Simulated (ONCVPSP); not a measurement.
**zinc (Zn): ONCV pseudisation with PBE, scalar-relativistic reference atom.**

- Element: zinc
- Generator: ONCVPSP 4.0.1
- Type: optimised norm-conserving Vanderbilt (ONCV)
- Functional: PBE
- Relativity: scalar-relativistic
- Frozen core: [Ne] 3s2
- Valence charge: 18
- Reference configuration: 3p6 3d10 (charge +2)
- Partial waves: s scattering state at 0.15 Ha: rc 1.20 bohr, ncon 4, nbas 8, qcut 6.1 1/bohr, 3 projectors, debl 1.4 Ha; 3p: rc 0.60 bohr, ncon 4, nbas 8, qcut 12.7 1/bohr, 2 projectors, debl 1.4 Ha; 3d: rc 1.35 bohr, ncon 4, nbas 9, qcut 10.5 1/bohr, 2 projectors, debl 3.2 Ha; f scattering state at 0.44 Ha: rc 1.00 bohr, ncon 4, nbas 8, qcut 12 1/bohr, 2 projectors, debl 2.5 Ha
- Local potential: polynomial inside 0.55 bohr (lpopt 4, dvloc0 -1 Ha)
- Core correction: none

All-electron outer shells of the reference configuration (PBE, scalar-relativistic, ld1.x):

| shell | level (eV) | outermost node (bohr) | outermost maximum (bohr) |
| --- | --- | --- | --- |
| 3p | -104.31 | 0.25 | 0.59 |
| 3d | -30.86 | – | 0.57 |

Does the generator finish with these settings?

No. ONCVPSP 4.0.1 stopped with "optimize: ERROR ps0norm > uunorm, code will stop": the continuity conditions at rc already need more norm inside rc than the all-electron wave has, so norm conservation cannot be met. It happened in the s channel.

Run time: the ONCVPSP run behind this lasted 0.47 s of wall time on one thread (processor not recorded).
